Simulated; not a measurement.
C2H8MgOSi (`C[CH2][Mg][O][SiH3]`). Total charge 0; spin multiplicity 1.

```xyz
13

C     0.414    1.728    2.184
C    -0.384    0.447    1.934
Mg   -0.258   -0.365    0.016
O    -0.149   -1.064   -1.640
Si   -0.030   -1.662   -3.130
H     0.300    2.095    3.211
H     0.103    2.543    1.524
H     1.487    1.584    2.021
H    -0.072   -0.329    2.644
H    -1.444    0.622    2.152
H    -0.849   -2.900   -3.293
H     1.381   -2.016   -3.469
H    -0.499   -0.682   -4.155
```

(1) List the harmonic frequencies (cm⁻¹, unscaled) at PBE0-D4/def2-TZVP. (Estimate.)

Results:

(1) The calculation gave: 9, 43, 52, 102, 123, 221, 227, 376, 549, 622, 735, 735, 917, 950, 958, 958, 999, 1020, 1097, 1176, 1253, 1404, 1444, 1490, 1502, 2173, 2174, 2188, 3017, 3023, 3059, 3075, 3097.

Wall-clock times of runs on this molecule (13 atoms): PBE0-D4/def2-TZVP relaxation, 15 s; PBE0-D4/def2-TZVP vibrational analysis, 2.3 min. They ran on 4 threads of AMD EPYC 9R14. The hosts were shared with other jobs. The program was a development build.
